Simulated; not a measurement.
Reactions of C$_{4}$H$_{4}$F$_{6}$O (`FC(F)C(F)COC(F)(F)F`).

Program: an electronic-structure code. Geometries: PBE0-D4/def2-TZVP. ΔE: electronic, gas phase. CCSD(T)/CBS is the MP2 limit (def2-TZVPP, def2-QZVPP) plus CCSD(T) − MP2 in def2-TZVPP, frozen cores. This one scheme is used for every species. DFT in def2-TZVPP. B3LYP here is the variant with VWN-RPA as its local correlation; programs differ in this. For Ge outer-core shells are correlated without core-valence functions, which leaves a few kJ/mol of doubt a bond. Scalar relativity is left out up to krypton. Each species was taken in one conformer, which may not be the lowest.

| reaction | B3LYP-D4 (kJ/mol) | B2PLYP (kJ/mol) | PBE-D4 (kJ/mol) |
| --- | --- | --- | --- |
| `FC(F)C(F)COC(F)(F)F` + H₂ → `CC(F)C(F)F` + `OC(F)(F)F` | -108 | -114 | -108 |
| `FC(F)C(F)COC(F)(F)F` → `FCC(F)(F)OCC(F)(F)F` | -5 | -4 | -4 |
| `FC(F)C(F)COC(F)(F)F` → `FCC(F)(F)COC(F)(F)F` | -6 | -5 | -4 |
| `FC(F)C(F)COC(F)(F)F` + H–F → `FCOC(F)(F)F` + `FCC(F)F` | 28 | 28 | 30 |
| `FC(F)C(F)COC(F)(F)F` + `[OH][GeH3]` → `FC(F)[O][GeH3]` + `FCCOC(F)(F)F` | -19 | -17 | -16 |

Question: Give the CCSD(T)/CBS values in the same order. (Estimate.)

Answer: The calculation gave: -110, -5, -6, 44, -10 kJ/mol.

Largest T1 diagnostic: 0.012, for `FC(F)[O][GeH3]`.

Wall-clock times of runs on species here: PBE0-D4/def2-TZVP vibrational analysis (11 runs), 0.15 s to 3.7 min each. They ran on 2 to 4 threads of various AMD EPYC, Arm Neoverse and Intel Xeon processors (where recorded), plus one NVIDIA H100 GPU for 3 of the runs. Some shared hosts and GPUs; development build.
